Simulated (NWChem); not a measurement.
```csv
,SMILES,formula,geometry optimised at
A,C=C=CC#N,C4H3N,PBE0/def2-SVP
B,[OH][In]([Cl])[OH],InH2O2Cl,PBE0/def2-SVP
C,[Cl][Bi]([Cl])[O]C,CH3BiCl2O,PBE-D3(BJ)/def2-SVP
D,F[Si](Cl)(I)I,SiI2ClF,PBE-D3(BJ)/def2-SVP
```

Q: Rank by dipole moment, lowest first, as NWChem gives it at PBE0/def2-SVP; def2 core potentials past Kr. Flexible species stand in one conformer each, which need not be the lowest.

A: D (1.04 D), B (1.77 D), C (2.99 D), A (4.28 D)
